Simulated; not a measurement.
A set of 12 reactions (ligand exchange), with CCSD(T)/CBS values in kJ/mol:

```csv
reaction,ΔE
`[SiH3]O[SiH2][GaH2]` + CH₃NH₂ → `CN[SiH2][GaH2]` + `O[SiH3]`,58.0
`CCB(C)N` + H–F → `CCB(C)F` + NH₃,-20.7
`C[CH](C)[Zn][NH2]` + `CNC` → `C[N](C)[Zn][NH2]` + `CCC`,-43.2
`B[Si](C)(O)F` + H₂Te → `C[Si](O)(F)[TeH]` + BH₃,-92.5
`[SiH3][CH2][InH][SiH3]` + `[SiH3]CS` → `[SiH3]CS[SiH3]` + `[SiH3][CH2][InH2]`,-18.5
`[OH][Sc]([F])[O][SiH3]` + H–F → `[F][Sc]([F])[O][SiH3]` + H₂O,-46.6
`CN(C)B(O)O` + H–F → `CN(C)B(O)F` + H₂O,-21.0
`[SiH3]O[SiH2][GaH2]` + PH₃ → `P[SiH2][GaH2]` + `O[SiH3]`,74.7
`CNC(=N)[SiH3]` + `C[N](C)[Y]([OH])[OH]` → `C[N](C)[Y]([OH])[O][SiH3]` + `CNC=N`,-120.0
`C=C(F)[CH2][InH2]` + `N=C(O)O` → `N=C(O)[O][InH2]` + `C=C(C)F`,-76.8
`[SiH3][CH2][InH][SiH3]` + `[GaH2][SeH]` → `[SiH3][Se][GaH2]` + `[SiH3][CH2][InH2]`,-30.6
`[SiH3]O[SiH2][GaH2]` + CH₃SH → `CS[SiH2]O[SiH3]` + `[GaH3]`,-58.9
```

Computed with an electronic-structure code on PBE0-D4/def2-TZVP structures; ΔE is electronic, products minus reactants. CCSD(T)/CBS adds triple-zeta CCSD(T) − MP2 to the extrapolated MP2 energy (def2 sets, frozen cores). This one scheme is used for every species. Functionals use def2-TZVPP. B3LYP here is the variant with VWN-RPA as its local correlation; programs differ in this. def2 core potentials past Kr. For Ga, In, Sc, Se, Te, Y outer-core shells are correlated without core-valence functions, which leaves a few kJ/mol of doubt a bond. Scalar relativity is left out up to krypton. Each species was taken in one conformer, which may not be the lowest.

(1) Give the mean, mean absolute and largest difference (level minus CCSD(T)/CBS, kJ/mol) for: PBE-D4, B3LYP-D4, ωB97X-V, ωB97M-V, PBE, HF/def2-TZVPP, MP2/def2-TZVPP, CCSD/def2-TZVPP, CCSD(T)/def2-TZVPP, HF/def2-QZVPP, MP2/def2-QZVPP, SCS-MP2/def2-QZVPP, HF/CBS(def2), CCSD/CBS(def2). (Best estimate.)

The largest T1 diagnostic in the set is 0.016, for `[F][Sc]([F])[O][SiH3]` (customary mark 0.02).

CCSD(T)/CBS is a level of theory with its own doubt, and the functionals carry their triple-zeta basis error, so these figures describe this set and don't rank the functionals.

Results:

(1) The calculation gave: 
```
             level   mean  mean absolute  largest
            PBE-D4    2.4            7.3     16.0
          B3LYP-D4   -1.2            2.7     -7.4
           ωB97X-V   -2.1            3.6     -9.6
           ωB97M-V   -1.2            3.6     -7.2
               PBE    1.9            9.3    -17.7
     HF/def2-TZVPP  -10.3           11.8    -30.0
    MP2/def2-TZVPP   -1.2            3.7     -8.1
   CCSD/def2-TZVPP    0.0            3.4      9.7
CCSD(T)/def2-TZVPP    0.8            2.2      7.4
     HF/def2-QZVPP  -10.9           12.7    -31.9
    MP2/def2-QZVPP   -1.8            4.0    -12.4
SCS-MP2/def2-QZVPP   -3.0            3.5    -10.1
      HF/CBS(def2)  -11.0           12.8    -32.1
    CCSD/CBS(def2)   -0.8            1.4     -4.5
```

Wall-clock times of runs on species here (2 to 17 atoms): PBE-D4/def2-TZVPP single point (40 runs), 0.2 to 15 s each on 2 to 4 threads, plus one NVIDIA H100 GPU for 3 of the runs; B97M-V/def2-TZVPP single point (38 runs), 0.45 to 18 s each on 2 to 4 threads, plus one NVIDIA H100 GPU for 3 of the runs; MP2/def2-QZVPP single point (30 runs), 2.8 to 36 s each on 2 to 4 threads, plus one NVIDIA H100 GPU for 5 of the runs; PBE0-D4/def2-TZVP vibrational analysis (37 runs), 0.8 s to 5.4 min each on 2 to 4 threads, plus one NVIDIA H100 GPU for 4 of the runs. They ran on various AMD EPYC, Arm Neoverse and Intel Xeon processors (where recorded). Some hosts and some GPUs were shared, so the times are rough. The program was a development build.
